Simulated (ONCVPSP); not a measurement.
Before and after: ONCV potential for Fr

```
Element                 : francium (Fr)
Generator               : ONCVPSP 4.0.1
Type                    : optimised norm-conserving Vanderbilt (ONCV)
Functional              : PBE
Relativity              : scalar-relativistic
Frozen core             : [Xe] 4f14 5d10
Valence charge          : 9
Reference configuration : 6s2 6p6 7s1
Partial waves           : 6s+7s: rc 2.65 bohr, ncon 4, nbas 8, qcut 3.9 1/bohr, 2 projectors; 6p: rc 2.85 bohr, ncon 3, nbas 8, qcut 5.1 1/bohr, 2 projectors, debl 0.7 Ha; d scattering state at 0.25 Ha: rc 2.85 bohr, ncon 4, nbas 8, qcut 3.5 1/bohr, 2 projectors, debl 3.5 Ha
Local potential         : polynomial inside 2.15 bohr (lpopt 5, dvloc0 6 Ha)
Core correction         : Teter function, fcfact 3.5, rcfact 1.35
```

Change: p: qcut 3.4.

Cutoffs: the cutoffs (Ha) at which the residual kinetic energy of the hardest occupied pseudo-wave falls to 1 and 0.1 mHa per electron; they do not see the model core or the augmentation charge, which bear on the density cutoff. Errors are all-electron minus pseudo energies relative to the spin-unpolarised reference configuration.

Task: Predict the effect on cutoff, ghosts and configuration errors.

Result: The potential gets softer (6.9 Ha and 8.9 Ha → 5.9 Ha and 7.4 Ha); of the 4 tests that both files solve, the error grows in 0 and shrinks in 1 by more than 15 % and 0.3 meV (median size 0.3 → 0.2 meV); neither file shows a bound ghost. The waves are optimised to have the least kinetic energy above qcut, so the cutoff follows it (qcut²/2 in Ha).

| quantity | base | changed |
| --- | --- | --- |
| cutoff, loose | 6.9 Ha | 5.9 Ha |
| cutoff, tight | 8.9 Ha | 7.4 Ha |
| loose cutoff by channel | s 5.9 Ha, p 6.9 Ha | s 5.9 Ha, p 3.1 Ha |
| bound ghosts | none | none |
| GHOST(+) flags under 300 eV | none | none |
| error for 6s2 6p6 7s0, meV [ΔE 4.04 eV] | -0.4 | -0.3 |
| error for 6s2 6p6 7s0.5, meV [ΔE 1.53 eV] | -0.1 | -0.1 |
| error for 6s2 6p6 7s0 7p1, meV [ΔE 1.61 eV] | -0.1 | 0.0 |
| error for 6s1 6p6 7s1, meV [ΔE 33.31 eV] | -146 | -105 |
| s: phases at 2.70 bohr within 0.05 rad from the reference energy up to (Ha; the scan ends near 5) | 3.7 | 3.7 |
| p: phases at 2.90 bohr within 0.05 rad from the reference energy up to (Ha; the scan ends near 5) | 4.2 | 3.4 |
| d: phases at 2.90 bohr within 0.05 rad from the reference energy up to (Ha; the scan ends near 5) | 2.1 | 2.1 |
| rms error of d²Exc/dni dnj with the model core, mHa | 0.28 | 0.36 |

Base: The cutoffs count occupied waves only; projector 2 of the d channel, the hardest unoccupied one, needs 24 Ha at the loose tolerance. Changed file: The cutoffs count occupied waves only; projector 2 of the d channel, the hardest unoccupied one, needs 24 Ha at the loose tolerance.

Run times: of two timed runs behind this, the shorter needed 4.5 s of wall time and the longer 4.6 s, on one thread (processor not recorded).
